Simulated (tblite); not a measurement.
Compound: C5H13GeN.
SMILES with atom numbers: `[NH2:1][CH2:2][GeH:3]1[CH2:4][CH2:5][CH2:6][CH2:7]1` (hydrogens: H8, H9 on N1; H10, H11 on C2; H12 on Ge3; H13, H14 on C4; H15, H16 on C5; H17, H18 on C6; H19, H20 on C7)

Cartesian coordinates in Å at the GFN2-xTB level; atoms count from 1:
```
atom  x, y, z in Å
N1     3.2852    0.5428    0.0966
C2     2.2111   -0.3577    0.4548
Ge3    0.5670   -0.3102   -0.7374
C4    -0.5744    1.3143   -0.5284
C5    -1.9919    0.7461   -0.5231
C6    -2.0032   -0.5470    0.2898
C7    -0.9673   -1.5074   -0.2890
H8     3.6255    0.3303   -0.8359
H9     2.9534    1.5025    0.0863
H10    1.8945   -0.1233    1.4734
H11    2.6117   -1.3727    0.4672
H12    1.0216   -0.4691   -2.1901
H13   -0.3647    1.7970    0.4280
H14   -0.4528    2.0650   -1.3071
H15   -2.7048    1.4651   -0.1134
H16   -2.2939    0.5182   -1.5481
H17   -2.9991   -0.9951    0.2862
H18   -1.7446   -0.3124    1.3252
H19   -1.3525   -1.9744   -1.1950
H20   -0.7259   -2.3014    0.4149
```

Computed with GFN2-xTB (tblite): harmonic, unscaled wavenumbers at the GFN2-xTB geometry, gas phase. Errors from tens to a few hundred cm⁻¹ against measured bands are possible. Modes of hydrogen on germanium can be 10 to 20 % off. One conformer, not necessarily the lowest.

Harmonic wavenumbers (cm⁻¹): 36.0, 64.5, 97.9, 170.4, 234.6, 274.0, 310.5, 340.8, 462.9, 508.0, 553.4, 572.5, 599.6, 626.0, 739.9, 756.0, 784.2, 891.7, 915.6, 952.5, 965.3, 1016.0, 1027.0, 1042.4, 1093.3, 1104.3, 1108.4, 1178.7, 1209.9, 1235.1, 1253.7, 1258.1, 1308.7, 1326.3, 1338.1, 1448.2, 1458.8, 1466.0, 1491.3, 1499.4, 1562.8, 1811.1, 2944.8, 2950.5, 2953.3, 2956.5, 2962.1, 2968.4, 2974.9, 2978.6, 2992.6, 2997.1, 3366.6, 3397.2.

A = 3758, B = 1163, C = 1039 MHz; mass 161.026 u (most abundant isotopes); point group C1, symmetry number 1.

Task: Zero-point energy?

Result: ½Σν̃ = 37268 cm⁻¹ = 106.56 kcal/mol.

Task: Entropy at 400 K, 1 bar (ideal gas, RRHO, classical rotation)?

Result: Translation 42.62, rotation 29.53, vibration 37.05: S = 109.2 cal/(mol K).

Task: And Cp and H(400 K) − H(0)?

Result: Cp = 47.76 cal/(mol K), of which vibrations give 39.81 (their classical limit is 54 R = 107.3); H(400 K) − H(0) = 10.88 kcal/mol without the zero-point energy, 7.71 from vibrations.

Task: Which modes carry the vibrational entropy at 400 K?

Result: 36.0 cm⁻¹: 6.05; 64.5 cm⁻¹: 4.89; 97.9 cm⁻¹: 4.07; 170.4 cm⁻¹: 2.99; 234.6 cm⁻¹: 2.38; 274.0 cm⁻¹: 2.09 cal/(mol K); the other 48 give 14.56 together.

Task: How do the functions run with temperature in this model?

Result: 
```csv
T (K),S (cal/(mol K)),Cp (cal/(mol K)),H − H(0) (kcal/mol),G − H(0) (kcal/mol),ln q(vib)
50,59.2,12.9,0.51,-2.45,0.68
100,69.5,17.3,1.26,-5.69,1.86
298.15,96.8,37.0,6.56,-22.30,6.51
373.15,106.0,45.0,9.64,-29.91,8.30
500,120.9,56.9,16.13,-44.30,11.39
750,147.4,73.6,32.60,-77.91,17.45
1000,170.1,84.6,52.47,-117.67,23.24
```

q(vib) and H(0) count from the zero-point level.

Task: Blend soft modes into free rotors: weight 1/[1 + (100 cm⁻¹/ν̃)⁴] for the oscillator and the rest for a rotor with moment μB/(μ + B), μ = h/(8π²ν), B = 10⁻⁴⁴ kg m². What vibrational entropy results?

Result: 33.57 cal/(mol K) in place of 37.05, which changes −T·S at 400 K by +1.39 kcal/mol.

Hindered rotation and anharmonicity are outside this model. Other conformers, if any are populated, would add a mixing term that is left out. The structure is chiral; the term R ln 2 for an equal mix with its mirror image is left out.

Time and hardware: the GFN2-xTB harmonic vibrations run behind this (20 atoms in its input) took 1.2 s on one thread of Arm Neoverse N1, with a peak memory of 0.18 GiB. The host was shared with other jobs, which can slow a run.
